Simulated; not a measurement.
All-electron atom: Fr3+ in [Hg] 6p4.

Calculated with a radial shooting solver on a logarithmic mesh with Libxc functionals: scalar-relativistic Kohn-Sham, r2SCAN, spin-polarised, spherical densities, finite nucleus; open shells are filled with parallel spins first (spin-orbit coupling, left out, can overturn this in heavy ions); meta-GGA in the generalised Kohn-Sham scheme; Fermi nuclear charge, rms radius 5.6951 fm.

Energy parts (hartree):
| part | energy |
|---|---|
| total | -24249.2075 |
| kinetic | 27896.1421 |
| electron-nucleus | -60805.0427 |
| Hartree | 9087.2106 |
| exchange-correlation | -427.5175 |

Orbitals (lengths in bohr, moments of r in powers of bohr):
orbital  occ.  eigenvalue (hartree)   <1/r>      <r^2>
1s up       1             -3728.462   111.3  0.0003057
1s down     1             -3728.458   111.3  0.0003057
2s up       1             -684.1837   26.23   0.004599
2s down     1             -684.1832   26.23   0.004599
2p up       3             -578.6226   22.50   0.004006
2p down     3             -578.6207   22.50   0.004006
3s up       1             -170.0446   9.713    0.02944
3s down     1             -170.0435   9.713    0.02944
3p up       3             -140.1758   8.648    0.03100
3p down     3             -140.1742   8.648    0.03100
3d up       5             -111.9046   8.063    0.02577
3d down     5             -111.9029   8.063    0.02577
4s up       1             -42.21813   4.206     0.1382
4s down     1             -42.21497   4.206     0.1382
4p up       3             -32.40279   3.751     0.1594
4p down     3             -32.39964   3.751     0.1594
4d up       5             -21.69875   3.381     0.1763
4d down     5             -21.69514   3.381     0.1762
4f up       7             -10.10034   3.018     0.1864
4f down     7             -10.09630   3.018     0.1863
5s up       1              -9.31425   1.833     0.6315
5s down     1              -9.30516   1.832     0.6322
5p up       3              -6.41717   1.586     0.8075
5p down     3              -6.41114   1.585     0.8072
5d up       5              -3.18649   1.275      1.216
5d down     5              -3.17575   1.279      1.201
6s up       1              -2.06473  0.7535      3.313
6s down     1              -1.98964  0.7638      3.263
6p up       3              -1.39935  0.6177      4.757
6p down     1              -1.31534  0.6174      4.809

The highest occupied level is 6p down at -35.792 eV. The density falls to 0.001 e/bohr^3 at r = 3.75 bohr. The electron density at the nucleus is 4.457e+06 e/bohr^3 (large components only). Spin moment in Bohr magnetons: 2.

Run time: the run behind this took 0.36 s on one thread (processor not recorded).
